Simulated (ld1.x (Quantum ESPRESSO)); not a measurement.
Pseudopotential generation for einsteinium (Es): RRKJ, PBE, scalar-relativistic.

Input for ld1.x (Quantum ESPRESSO) 7.5:

```
&input
   title='Es', zed=99., rel=1, dft='PBE', iswitch=3,
   config='[Rn] 5f11 6d0 7s1.5 7p0.5',
   nld=4, rlderiv=3.95, eminld=-6.0, emaxld=5.0, deld=0.02
 /
 &inputp
   pseudotype=2, tm=.false., lloc=0,
   nlcc=.true., new_core_ps=.true., rcore=0.50,
   file_pseudopw='Es.UPF', file_wfcaegen='ae.wfc', file_wfcncgen='nc.wfc', file_beta='beta', file_chi='chi'
 /
4
6P  2  1   6.00   0.00  2.20  2.20  0.0
6D  3  2   0.00   0.00  3.65  3.65  0.0
5F  4  3  11.00   0.00  0.95  0.95  0.0
6S  1  0   2.00   0.00  1.45  1.45  0.0
 &test
   configts(1)='5f11 6s2 6p6 6d0 7s1.5 7p0.5'
 /
```

Command:

```bash
ld1.x < Es.in > Es.out
```

Resulting log (shortened: banner, matrices, multipoles, cross overlaps and the repeated all-electron block are left out):

```
Program LD1 v.7.5
     --------------------------- All-electron run ----------------------------

     Es
     scalar relativistic calculation

     atomic number is 99.00
     dft =PBE   lsd =0 sic =0 latt =0  beta=0.20 tr2=1.0E-14
     Exchange-correlation= PBE
                           (   1   4   3   4   0   0   0)
     mesh =1297 r(mesh) =  99.97100 a.u. xmin = -7.00 dx = 0.01250
     1 Ry =  13.60569312 eV, c = 137.03599908

     n l     nl                  e(Ry)          e(Ha)          e(eV)
     1 0     1S 1( 2.00)    -10244.0132     -5122.0066   -139376.9000
     2 0     2S 1( 2.00)     -1971.2525      -985.6263    -26820.2567
     2 1     2P 1( 6.00)     -1587.7034      -793.8517    -21601.8053
     3 0     3S 1( 2.00)      -509.0809      -254.5405     -6926.3988
     3 1     3P 1( 6.00)      -404.5390      -202.2695     -5504.0341
     4 0     4S 1( 2.00)      -135.0824       -67.5412     -1837.8892
     4 1     4P 1( 6.00)      -101.0908       -50.5454     -1375.4100
     3 2     3D 1(10.00)      -324.7951      -162.3975     -4419.0621
     5 0     5S 1( 2.00)       -30.9145       -15.4572      -420.6128
     5 1     5P 1( 6.00)       -20.0705       -10.0353      -273.0733
     4 2     4D 1(10.00)       -70.7159       -35.3580      -962.1392
     6 0     6S 1( 2.00)        -4.3481        -2.1740       -59.1589
     5 2     5D 1(10.00)        -9.7341        -4.8670      -132.4386
     4 3     4F 1(14.00)       -39.8007       -19.9004      -541.5164
     6 1     6P 1( 6.00)        -1.8754        -0.9377       -25.5155
     5 3     5F 1(11.00)        -0.4045        -0.2023        -5.5041
     6 2     6D 1( 0.00)        -0.0943        -0.0472        -1.2831
     7 0     7S 1( 1.50)        -0.3391        -0.1696        -4.6138
     7 1     7P 1( 0.50)        -0.0943        -0.0472        -1.2834

     final scf error:  6.0E-15 reached in  35 iterations

     Etot =  -67661.930896 Ry,  -33830.965448 Ha, -920587.467874 eV

     Ekin =   82665.232282 Ry,   41332.616141 Ha, 1124717.782375 eV
     Encl = -174146.681014 Ry,  -87073.340507 Ha,-2369386.300266 eV
     Eh   =   24900.536475 Ry,   12450.268238 Ha,  338789.057882 eV
     Exc  =   -1081.018639 Ry,    -540.509320 Ha,  -14708.007864 eV

     normalization and overlap integrals

     s(1S/1S) =  1.000000  <r> =   0.0122  <r2> =    0.0002  r(max) =   0.0070
     s(2S/2S) =  1.000000  <r> =   0.0510  <r2> =    0.0031  r(max) =   0.0431
     s(2P/2P) =  1.000000  <r> =   0.0487  <r2> =    0.0029  r(max) =   0.0375
     s(3S/3S) =  1.000000  <r> =   0.1320  <r2> =    0.0200  r(max) =   0.1215
     s(3P/3P) =  1.000000  <r> =   0.1382  <r2> =    0.0222  r(max) =   0.1262
     s(4S/4S) =  1.000000  <r> =   0.2837  <r2> =    0.0908  r(max) =   0.2705
     s(4P/4P) =  1.000000  <r> =   0.3093  <r2> =    0.1086  r(max) =   0.2952
     s(3D/3D) =  1.000000  <r> =   0.1262  <r2> =    0.0186  r(max) =   0.1046
     s(5S/5S) =  1.000000  <r> =   0.5772  <r2> =    0.3724  r(max) =   0.5515
     s(5P/5P) =  1.000000  <r> =   0.6550  <r2> =    0.4814  r(max) =   0.6172
     s(4D/4D) =  1.000000  <r> =   0.3197  <r2> =    0.1175  r(max) =   0.2952
     s(6S/6S) =  1.000000  <r> =   1.2754  <r2> =    1.8199  r(max) =   1.1675
     s(5D/5D) =  1.000000  <r> =   0.7579  <r2> =    0.6523  r(max) =   0.6907
     s(4F/4F) =  1.000000  <r> =   0.3100  <r2> =    0.1117  r(max) =   0.2541
     s(6P/6P) =  1.000000  <r> =   1.6324  <r2> =    3.0147  r(max) =   1.4260
     s(5F/5F) =  1.000000  <r> =   1.1585  <r2> =    1.6921  r(max) =   0.8436
     s(6D/6D) =  1.000000  <r> =   3.7731  <r2> =   18.2548  r(max) =   2.3511
     s(7S/7S) =  1.000000  <r> =   3.8247  <r2> =   16.6701  r(max) =   3.1736
     s(7P/7P) =  1.000000  <r> =   6.1943  <r2> =   44.4817  r(max) =   4.9773

     ------------------------ End of All-electron run ------------------------

     --------------------- Generating NC pseudopotential ---------------------

      Generating local pot.: lloc=0, matching radius rcloc =   1.4500

      Computing core charge for nlcc:

       r > 0.51 : true rho core
      Core charge pseudized with two Bessel functions
      Integrated core pseudo-charge :  42.94

      Wfc   6P  rcut= 2.181  Estimated cut-off energy=       38.23 Ry
      This function has    0 nodes for 0 < r <    2.181

      Wfc   6D  rcut= 3.687  Estimated cut-off energy=       17.09 Ry
      This function has    0 nodes for 0 < r <    3.687

      Wfc   5F  rcut= 0.956  Estimated cut-off energy=      320.41 Ry
      This function has    0 nodes for 0 < r <    0.956

     ------------------- End of pseudopotential generation -------------------

     Computing logarithmic derivative in   3.94974
     Message from routine compute phi:
     negative determinant

      ld=  -0.846908 f2ae  1.693077 faenor  0.643262
     Computing logarithmic derivative in   3.94974
     Computing the partial wave expansion
       no projector for channel:   0
     R is outside the sphere for l=    1 j= 0.00
     R is outside the sphere for l=    2 j= 0.00
     R is outside the sphere for l=    3 j= 0.00

     ---------------------- Testing the pseudopotential ----------------------

     Es
     scalar relativistic calculation

     atomic number is 99.00   valence charge is 21.00
     dft =PBE   lsd =0 sic =0 latt =0  beta=0.20 tr2=1.0E-14
     mesh =1297 r(mesh) =  99.97100 xmin = -7.00 dx = 0.01250

     n l     nl             e AE (Ry)        e PS (Ry)    De AE-PS (Ry)
     4 3     5F   1(11.00)       -0.40454       -0.40454       -0.00000
     1 0     6S   1( 2.00)       -4.34810       -4.34813        0.00003
     2 1     6P   1( 6.00)       -1.87535       -1.87535        0.00000
     3 2     6D   1( 0.00)       -0.09431       -0.09431       -0.00000
     2 0     7S   1( 1.50)       -0.33911       -0.34603        0.00692  !
     3 1     7P   1( 0.50)       -0.09432       -0.09539        0.00107

     eps = 5.3E-15  iter = 11

     Etot =  -67661.930896 Ry,  -33830.965448 Ha, -920587.467874 eV
     Etotps =  -481.562705 Ry,    -240.781353 Ha,   -6551.994387 eV

     Ekin =     210.392434 Ry,     105.196217 Ha,    2862.534898 eV
     Encl =    -587.061974 Ry,    -293.530987 Ha,   -7987.385062 eV
     Ehrt =     269.126715 Ry,     134.563357 Ha,    3661.655494 eV
     Ecxc =    -232.664464 Ry,    -116.332232 Ha,   -3165.561300 eV
     (Ecc =    -192.674287 Ry,     -96.337144 Ha,   -2621.467223 eV)
     Epseu=    -141.355416 Ry,     -70.677708 Ha,   -1923.238417 eV

     ---------------------- End of pseudopotential test ----------------------
```

ld1.x takes every shell without a wave as core, so the model core holds the 7p, 7s electrons as well and exchange and correlation see them twice. This cancels in the reference configuration, but the file is broken for other ones, and its errors say nothing about a proper core correction.

Generation and configuration tests took about 5.6 s on one core of a shared server CPU.

Transferability test of the new file with ld1.x, input:

```
&input
   title='Es', zed=99., rel=1, dft='PBE', iswitch=2,
   config='[Rn] 5f11 6d0 7s1.5 7p0.5'
 /
 &test
   file_pseudo='Es.UPF', nconf=8,
   configts(1)='5f11 6s2 6p6 6d0 7s1.5 7p0.5',
   configts(2)='5f11 6s2 6p6 6d0 7s2 7p0',
   configts(3)='5f11 6s2 6p6 6d0 7s1 7p0',
   configts(4)='5f11 6s2 6p6 6d0 7s0 7p0',
   configts(5)='5f10 6s2 6p6 6d0 7s2 7p0',
   configts(6)='5f11 6s2 6p6 6d1 7s0 7p0',
   configts(7)='5f11 6s1 6p6 6d0 7s2 7p0',
   configts(8)='5f11 6s2 6p6 6d0.5 7s1.5 7p0'
 /
```

```bash
ld1.x < Es.test.in > Es.test.out
```

Pseudopotential blocks of its output, shortened (energy terms left out):

```
     ---------------------- Testing the pseudopotential ----------------------

     n l     nl             e AE (Ry)        e PS (Ry)    De AE-PS (Ry)
     4 3     5F   1(11.00)       -0.40454       -0.40454       -0.00000
     1 0     6S   1( 2.00)       -4.34810       -4.34813        0.00003
     2 1     6P   1( 6.00)       -1.87535       -1.87535        0.00000
     3 2     6D   1( 0.00)       -0.09431       -0.09431       -0.00000
     2 0     7S   1( 1.50)       -0.33911       -0.34603        0.00692  !
     3 1     7P   1( 0.50)       -0.09432       -0.09539        0.00107

     eps = 3.4E-15  iter = 18

     Etot =  -67661.930895 Ry,  -33830.965448 Ha, -920587.467872 eV
     Etotps =  -481.562705 Ry,    -240.781353 Ha,   -6551.994386 eV

     ---------------------- End of pseudopotential test ----------------------

          ---------------------- Testing the pseudopotential ----------------------

     n l     nl             e AE (Ry)        e PS (Ry)    De AE-PS (Ry)
     4 3     5F   1(11.00)       -0.33286       -0.33331        0.00045
     1 0     6S   1( 2.00)       -4.27498       -4.27560        0.00062
     2 1     6P   1( 6.00)       -1.80269       -1.80336        0.00067
     3 2     6D   1( 0.00)       -0.04597       -0.04749        0.00151
     2 0     7S   1( 2.00)       -0.29459       -0.30095        0.00636  !
     3 1     7P   1( 0.00)       -0.06251       -0.06817        0.00566  !

     eps = 6.3E-16  iter = 20

     Etot =  -67662.049794 Ry,  -33831.024897 Ha, -920589.085574 eV
     Etotps =  -481.683676 Ry,    -240.841838 Ha,   -6553.640282 eV
     dEtot_ae =      -0.118899 Ry
     dEtot_ps =      -0.120971 Ry,   Delta E=       0.002072 Ry

     ---------------------- End of pseudopotential test ----------------------

          ---------------------- Testing the pseudopotential ----------------------

     n l     nl             e AE (Ry)        e PS (Ry)    De AE-PS (Ry)
     4 3     5F   1(11.00)       -0.82727       -0.83820        0.01093  !
     1 0     6S   1( 2.00)       -4.77282       -4.78360        0.01078  !
     2 1     6P   1( 6.00)       -2.29937       -2.30963        0.01026  !
     3 2     6D   1( 0.00)       -0.46540       -0.48003        0.01462  !
     2 0     7S   1( 1.00)       -0.69528       -0.72146        0.02618  !
     3 1     7P   1( 0.00)       -0.37707       -0.40333        0.02626  !

     eps = 9.9E-15  iter = 19

     Etot =  -67661.560071 Ry,  -33830.780036 Ha, -920582.422551 eV
     Etotps =  -481.177487 Ry,    -240.588744 Ha,   -6546.753227 eV
     dEtot_ae =       0.370824 Ry
     dEtot_ps =       0.385218 Ry,   Delta E=      -0.014394 Ry

     ---------------------- End of pseudopotential test ----------------------

          ---------------------- Testing the pseudopotential ----------------------

     n l     nl             e AE (Ry)        e PS (Ry)    De AE-PS (Ry)
     4 3     5F   1(11.00)       -1.39829       -1.41777        0.01948  !
     1 0     6S   1( 2.00)       -5.34865       -5.36725        0.01860  !
     2 1     6P   1( 6.00)       -2.87031       -2.88841        0.01810  !
     3 2     6D   1( 0.00)       -0.96080       -0.98676        0.02596  !
     2 0     7S   1( 0.00)       -1.14456       -1.19133        0.04677  !
     3 1     7P   1( 0.00)       -0.73333       -0.79876        0.06544  !

     eps = 6.6E-15  iter = 12

     Etot =  -67660.642797 Ry,  -33830.321398 Ha, -920569.942397 eV
     Etotps =  -480.224475 Ry,    -240.112237 Ha,   -6533.786836 eV
     dEtot_ae =       1.288099 Ry
     dEtot_ps =       1.338230 Ry,   Delta E=      -0.050132 Ry

     ---------------------- End of pseudopotential test ----------------------

          ---------------------- Testing the pseudopotential ----------------------

     n l     nl             e AE (Ry)        e PS (Ry)    De AE-PS (Ry)
     4 3     5F   1(10.00)       -1.24897       -1.24980        0.00083
     1 0     6S   1( 2.00)       -5.16155       -5.15813       -0.00342
     2 1     6P   1( 6.00)       -2.61248       -2.61195       -0.00053
     3 2     6D   1( 0.00)       -0.62194       -0.61557       -0.00637  !
     2 0     7S   1( 2.00)       -0.80279       -0.81922        0.01643  !
     3 1     7P   1( 0.00)       -0.43422       -0.44890        0.01468  !

     eps = 8.2E-15  iter = 16

     Etot =  -67661.270675 Ry,  -33830.635338 Ha, -920578.485122 eV
     Etotps =  -480.907416 Ry,    -240.453708 Ha,   -6543.078725 eV
     dEtot_ae =       0.660220 Ry
     dEtot_ps =       0.655289 Ry,   Delta E=       0.004931 Ry

     ---------------------- End of pseudopotential test ----------------------

          ---------------------- Testing the pseudopotential ----------------------

     n l     nl             e AE (Ry)        e PS (Ry)    De AE-PS (Ry)
     4 3     5F   1(11.00)       -0.76064       -0.78587        0.02523  !
     1 0     6S   1( 2.00)       -4.70191       -4.72487        0.02296  !
     2 1     6P   1( 6.00)       -2.23382       -2.25441        0.02059  !
     3 2     6D   1( 1.00)       -0.42675       -0.44899        0.02223  !
     2 0     7S   1( 0.00)       -0.66506       -0.69722        0.03216  !
     3 1     7P   1( 0.00)       -0.36126       -0.39226        0.03100  !

     eps = 6.5E-15  iter = 13

     Etot =  -67661.326111 Ry,  -33830.663056 Ha, -920579.239363 eV
     Etotps =  -480.932466 Ry,    -240.466233 Ha,   -6543.419549 eV
     dEtot_ae =       0.604784 Ry
     dEtot_ps =       0.630239 Ry,   Delta E=      -0.025455 Ry

     ---------------------- End of pseudopotential test ----------------------

          ---------------------- Testing the pseudopotential ----------------------

     n l     nl             e AE (Ry)        e PS (Ry)    De AE-PS (Ry)
     4 3     5F   1(11.00)       -1.21164       -1.20783       -0.00381
     1 0     6S   1( 1.00)       -5.14778       -5.14834        0.00057
     2 1     6P   1( 6.00)       -2.61278       -2.61554        0.00276
     3 2     6D   1( 0.00)       -0.62773       -0.62455       -0.00318
     2 0     7S   1( 2.00)       -0.80479       -0.82079        0.01600  !
     3 1     7P   1( 0.00)       -0.43421       -0.44878        0.01457  !

     eps = 4.1E-15  iter = 19

     Etot =  -67657.356366 Ry,  -33828.678183 Ha, -920525.228223 eV
     Etotps =  -476.982790 Ry,    -238.491395 Ha,   -6489.681459 eV
     dEtot_ae =       4.574530 Ry
     dEtot_ps =       4.579916 Ry,   Delta E=      -0.005386 Ry

     ---------------------- End of pseudopotential test ----------------------

          ---------------------- Testing the pseudopotential ----------------------

     n l     nl             e AE (Ry)        e PS (Ry)    De AE-PS (Ry)
     4 3     5F   1(11.00)       -0.33203       -0.33685        0.00482
     1 0     6S   1( 2.00)       -4.27293       -4.27721        0.00428
     2 1     6P   1( 6.00)       -1.80214       -1.80583        0.00369
     3 2     6D   1( 0.50)       -0.05075       -0.05364        0.00289
     2 0     7S   1( 1.50)       -0.29893       -0.30757        0.00864  !
     3 1     7P   1( 0.00)       -0.07008       -0.07467        0.00460

     eps = 4.1E-15  iter = 21

     Etot =  -67661.925770 Ry,  -33830.962885 Ha, -920587.398137 eV
     Etotps =  -481.556830 Ry,    -240.778415 Ha,   -6551.914451 eV
     dEtot_ae =       0.005125 Ry
     dEtot_ps =       0.005875 Ry,   Delta E=      -0.000750 Ry

     ---------------------- End of pseudopotential test ----------------------
```
